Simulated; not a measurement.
Consider the redistribution: `B[O][AlH][BH2]` + `C=CN(C)[SiH3]` → `[BH2][AlH][N](C)[SiH3]` + `BOC=C`.

Calculated with an electronic-structure code (gas phase, PBE0-D4/def2-TZVP geometries, no zero-point term in ΔE). CCSD(T)/CBS adds triple-zeta CCSD(T) − MP2 to the extrapolated MP2 energy (def2 sets, frozen cores). Functionals use def2-TZVPP. One conformer a species, not always the lowest.

| level | ΔE (kJ/mol) |
| --- | --- |
| r2SCAN-D4 | 83.3 |
| MP2/def2-TZVPP | 86.6 |

Problem. What does CCSD(T)/CBS give? (An estimate is asked.)

Solution. The calculation gave: +80.9 kJ/mol. The listed levels differ from it by 2.4, 5.7 kJ/mol.

Largest T1 diagnostic among the species: 0.014.

From PBE to PBE0 (25 % exact exchange), in def2-TZVPP and without D4, ΔE moves by +3.4 kJ/mol.

CCSD(T)/CBS has its own doubt, a few kJ/mol and more with outer-core shells, so smaller differences from it don't rank the levels.

Wall times of runs on species here: CCSD(T)/def2-TZVPP single point (4 runs), 11 s to 15 min each. They ran on 2 to 4 threads of Arm Neoverse V2 or Intel Xeon Platinum 8259CL (where recorded). Some shared hosts; development build.
